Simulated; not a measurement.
Reactions of CH9NOSi2 (`NC([SiH3])[SiH2]O`).

Program: an electronic-structure code. Geometries: PBE0-D4/def2-TZVP. ΔE: electronic, gas phase. CCSD(T)/CBS adds triple-zeta CCSD(T) − MP2 to the extrapolated MP2 energy (def2 sets, frozen cores). For Ga outer-core shells are correlated without core-valence functions, which leaves a few kJ/mol of doubt a bond. Scalar relativity is left out up to krypton. Each species was taken in one conformer, which may not be the lowest. Close contacts that the SMILES don't draw, and that count in the energies: H···Al 1.98 Å in `[CH3][AlH][SiH2]S[SiH3]`.

Question: Order these by ΔE at CCSD(T)/CBS, lowest first. (Best estimate.)
A. `NC([SiH3])[SiH2]O` + `CN([SiH2]F)[SiH2]Cl` → `CN([SiH2]O)[SiH2]F` + `NC([SiH3])[SiH2]Cl`
B. `NC([SiH3])[SiH2]O` + `[CH3][AlH][SiH2]S` → `[CH3][AlH][SiH2]S[SiH3]` + `NC[SiH2]O`
C. `NC([SiH3])[SiH2]O` + `O[SiH](F)F` → `O[SiH2]O[SiH](F)F` + `NC[SiH3]`
D. `NC([SiH3])[SiH2]O` + `OB[NH][AlH2]` → `OBN[SiH2]O` + `N[CH]([AlH2])[SiH3]`
E. `NC([SiH3])[SiH2]O` + `CN[SiH2]O` → `CN([SiH3])[SiH2]O` + `NC[SiH2]O`
F. `NC([SiH3])[SiH2]O` + `O[SiH2][SiH3]` → `O[SiH2][SiH](O)[SiH3]` + `NC[SiH3]`
G. `NC([SiH3])[SiH2]O` + `F[CH2][GaH][SH]` → `[SiH3][CH2][GaH][SH]` + `NC(F)[SiH2]O`

Answer: C (-128.2 kJ/mol), B (-91.2 kJ/mol), G (-72.8 kJ/mol), E (-62.5 kJ/mol), A (-8.7 kJ/mol), F (+7.5 kJ/mol), D (+34.1 kJ/mol).

Largest T1 diagnostic: 0.013, for `F[CH2][GaH][SH]`.

Wall times of runs on species here: PBE0-D4/def2-TZVP vibrational analysis (9 runs), 49 s to 3.8 min each. They ran on 2 to 4 threads of various AMD EPYC and Arm Neoverse processors (where recorded), plus one NVIDIA H100 GPU for one of the runs. Some shared hosts and GPUs; development build.
